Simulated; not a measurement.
Values are calculated unless marked as measured or tabulated.
All-electron atom: Mc in [Rn] 5f14 6d10 7s2 7p3 (a chosen configuration; the ground configuration is not known). Level of theory: scalar-relativistic Kohn-Sham, PBEsol, spin-unpolarised, spherical densities, point nucleus (a radial shooting solver on a logarithmic mesh with Libxc functionals).

Local quantities along the radius. ELF = 1/(1 + alpha^2) is the electron localisation function; alpha = (tau - tau_W)/tau_unif compares the Pauli kinetic energy density with that of the uniform gas. tau is taken from the large components.

```
   r/bohr * ELF (the largest magnitude, 1, reaches the edge; | marks zero)
0.0005125 |                                                      *
0.0007058 |                                                      *
0.0009719 |                                                      *
 0.001349 |                                                      *
 0.001858 |                                                      *
 0.002559 |                                                      *
 0.003524 |                                                     *
 0.004853 |                                                    *
 0.006736 |                                             *
 0.009277 |                           *
  0.01278 |                 *
  0.01759 |                          *
  0.02423 |                                       *
  0.03363 |                                      *
  0.04632 |                     *
  0.06379 |                       *
  0.08784 |                                     *
    0.121 |                         *
   0.1679 |                        *
   0.2313 |                                     *
   0.3185 |                  *
   0.4386 |                             *
    0.604 |                               *
   0.8318 |                       *
    1.155 |                              *
     1.59 |                           *
     2.19 |                      *
    3.016 |                   *
    4.153 |                  *
    5.765 |       *
    7.939 |*
    10.93 *
```

On this mesh the ELF has minima near r = 0.013, 0.054, 0.14, 0.37, 0.83 bohr, which separate the shells, and maxima near 0.028 (0.76), 0.088 (0.69), 0.23 (0.70), 0.51 (0.65), 1.2 (0.56).

Run time: the calculation behind this needed 0.37 s of wall time on one thread (processor not recorded).
